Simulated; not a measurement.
Th4+, configuration [Rn].

All-electron calculation, scalar-relativistic Kohn-Sham, PBE, spin-unpolarised, spherical densities, finite nucleus; Fermi nuclear charge, rms radius 5.7848 fm. Program: a radial shooting solver on a logarithmic mesh with Libxc functionals.

Energy parts (eV):
total: -719226.19
kinetic: 837419.14
electron-nucleus: -1810078.61
Hartree: 265740.78
exchange-correlation: -12307.49

Orbitals (lengths in bohr, moments of r in powers of bohr; <r^-3> diverges for s and p1/2; r(90%) holds 90 % of the orbital's charge):
1s: occ. 2; eigenvalue (eV) -109943.7; <r^2> 0.0002786; r(90%) 0.0261
2s: occ. 2; eigenvalue (eV) -20417.43; <r^2> 0.004174; r(90%) 0.0924
2p: occ. 6; eigenvalue (eV) -17104.51; <r^2> 0.003689; r(90%) 0.0897; <r^-3> 43280
3s: occ. 2; eigenvalue (eV) -5142.828; <r^2> 0.02673; r(90%) 0.224
3p: occ. 6; eigenvalue (eV) -4217.217; <r^2> 0.02843; r(90%) 0.234; <r^-3> 10410
3d: occ. 10; eigenvalue (eV) -3383.891; <r^2> 0.02364; r(90%) 0.220; <r^-3> 1179
4s: occ. 2; eigenvalue (eV) -1318.071; <r^2> 0.1242; r(90%) 0.474
4p: occ. 6; eigenvalue (eV) -1015.232; <r^2> 0.1442; r(90%) 0.515; <r^-3> 2702
4d: occ. 10; eigenvalue (eV) -700.2111; <r^2> 0.1581; r(90%) 0.549; <r^-3> 277.6
4f: occ. 14; eigenvalue (eV) -362.9513; <r^2> 0.1609; r(90%) 0.576; <r^-3> 61.17
5s: occ. 2; eigenvalue (eV) -316.2069; <r^2> 0.5434; r(90%) 0.984
5p: occ. 6; eigenvalue (eV) -223.8617; <r^2> 0.6902; r(90%) 1.12; <r^-3> 618.7
5d: occ. 10; eigenvalue (eV) -124.0874; <r^2> 0.9760; r(90%) 1.35; <r^-3> 51.11
5f: occ. 0; eigenvalue (eV) -36.0516; <r^2> 2.518; r(90%) 2.29; <r^-3> 4.930
6s: occ. 2; eigenvalue (eV) -78.3430; <r^2> 2.560; r(90%) 2.14
6p: occ. 6; eigenvalue (eV) -55.0541; <r^2> 3.647; r(90%) 2.57; <r^-3> 111.6
6d: occ. 0; eigenvalue (eV) -31.5326; <r^2> 6.668; r(90%) 3.51; <r^-3> 6.912
7s: occ. 0; eigenvalue (eV) -29.2081; <r^2> 10.99; r(90%) 4.39
7p: occ. 0; eigenvalue (eV) -22.5693; <r^2> 15.44; r(90%) 5.20; <r^-3> 28.35

The highest occupied level is 6p at -55.054 eV. The density falls to 0.001 e/bohr^3 at r = 3.50 bohr. Summed over all electrons, <r^2> = 47.43 bohr^2, which gives a Langevin (diamagnetic) susceptibility term of -37.6 x 10^-6 cm^3/mol. The electron density at the nucleus is 5.728e+06 e/bohr^3 (large components only).

Timing: the run behind this took 9.8 s (wall time) on one thread (processor not recorded).
